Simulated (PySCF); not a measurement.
These compounds are isomers of formula C$_{6}$H$_{8}$O$_{3}$.

A. SMILES O(/C(=C/OC=C)C)C=O
B. SMILES C(C(C(=C)OCC)=O)=O
C. SMILES O=COC1=COCCC1

Spectrum 1. 1H NMR (300 MHz, computed): δ 10.23 (s, 1H), 5.85 (br s, 1H), 4.68 (br s, 1H), 3.88 (q, 2H), 1.49 (t, 3H). 13C{1H} NMR (computed): δ 206.1 (CH), 198.2 (C), 165.5 (C), 99.8 (CH2), 67.1 (CH2), 16.9 (CH3).

Spectrum 2. 1H NMR (300 MHz, computed): δ 8.76 (s, 1H), 8.15 (s, 1H), 6.59 (m, 1H), 4.84 (m, 1H), 4.46 (m, 1H), 2.15 (s, 3H). 13C{1H} NMR (computed): δ 163.2 (CH), 158.6 (CH), 146.4 (CH), 143.3 (C), 96.7 (CH2), 16.2 (CH3).

Spectrum 3. 1H NMR (300 MHz, computed): δ 8.57 (s, 1H), 8.11 (s, 1H), 4.03 (m, 2H), 2.35 (m, 2H), 1.81 (m, 2H). 13C{1H} NMR (computed): δ 162.3 (CH), 145.7 (CH), 138.5 (C), 67.1 (CH2), 27.9 (CH2), 24.8 (CH2).

- GIAO PBE0/pcSseg-1 shieldings
- GFN2-xTB geometry
- run in PySCF 2.14.0 with density-fitted response routines
- isolated molecule, relativity neglected, fast rotation and ring inversion assumed for equivalent nuclei, single conformer

Chemical shifts δ = σref − σ; 1H and 13C vs TMS, all at this level. Where no couplings were computed, multiplicities follow the n + 1 count of equivalent neighbours, and m marks all less simple cases (inequivalent or close neighbours, rings, F or P nearby). Shifts are as computed. Against solution values, carbons near 30 ppm lie about +3 ppm off and those near 130 ppm about +5 ppm. Of 1211 compounds with measured shifts, 218 miss one by over three times the rms of a fit or turn the order of signals round; such compounds aren't used in these exercises.

**Question.** Which spectrum belongs to which compound?

**Answer.** 1–B, 2–A, 3–C.

- Spectrum 1 (B): 6 13C signals; δC 206.1 is an aldehyde carbonyl carbon; δC 198.2 is a ketone carbonyl carbon.
- Spectrum 2 (A): 6 13C signals; δC 163.2 is an ester carbonyl carbon; δC 158.6 is an alkene carbon bearing oxygen.
- Spectrum 3 (C): 6 13C signals; δC 162.3 is an ester carbonyl carbon; δC 145.7 is an alkene carbon bearing oxygen.

Cost: 3 timed runs behind this (PBE0/pcSseg-1 NMR shielding; inputs of 17 atoms) took 27 to 53 s of wall time each, on one thread of Arm Neoverse N1 or Arm Neoverse V2 (where recorded). Some hosts were shared with other jobs, which can slow a run.
